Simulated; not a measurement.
Reaction (substitution at a C–C bond): `C/[C]([GeH3])=C\F` + `N[SiH2]N` → `CN[SiH2]N` + `F/C=[CH]/[GeH3]`

Program: an electronic-structure code. Geometries: PBE0-D4/def2-TZVP. ΔE: electronic, gas phase. CCSD(T)/CBS adds triple-zeta CCSD(T) − MP2 to the extrapolated MP2 energy (def2 sets, frozen cores). This one scheme is used for every species. Double bonds are as drawn, so ΔE can hold a change between cis and trans. For Ge outer-core shells are correlated without core-valence functions, which leaves a few kJ/mol of doubt a bond. Scalar relativity is left out up to krypton. One conformer a species, not always the lowest.

| species | MP2/CBS(def2) energy (Eh) |
| --- | --- |
| `C/[C]([GeH3])=C\F` | -2294.16206 |
| `N[SiH2]N` | -402.10168 |
| `CN[SiH2]N` | -441.32781 |
| `F/C=[CH]/[GeH3]` | -2254.91475 |

Work out ΔE.

ΔE = (-441.32781) + (-2254.91475) − (-2294.16206) − (-402.10168) = 0.02118 Eh = +55.6 kJ/mol. CCSD(T)/CBS gives +51.1 kJ/mol.

Largest T1 diagnostic among the species: 0.012.

In def2-TZVPP, CCSD(T) changes the Hartree–Fock value by +8.6 kJ/mol (the triples alone add +1.2 kJ/mol) and MP2 changes it by +13.1 kJ/mol.

Wall times of runs on species here (9 to 12 atoms): PBE0-D4/def2-TZVPP single point (4 runs), 1.7 to 4 s each; PBE0-D4/def2-TZVP vibrational analysis (2 runs), 53 to 99 s each. They ran on 2 to 4 threads of various AMD EPYC and Arm Neoverse processors. The hosts were shared with other jobs. The program was a development build.
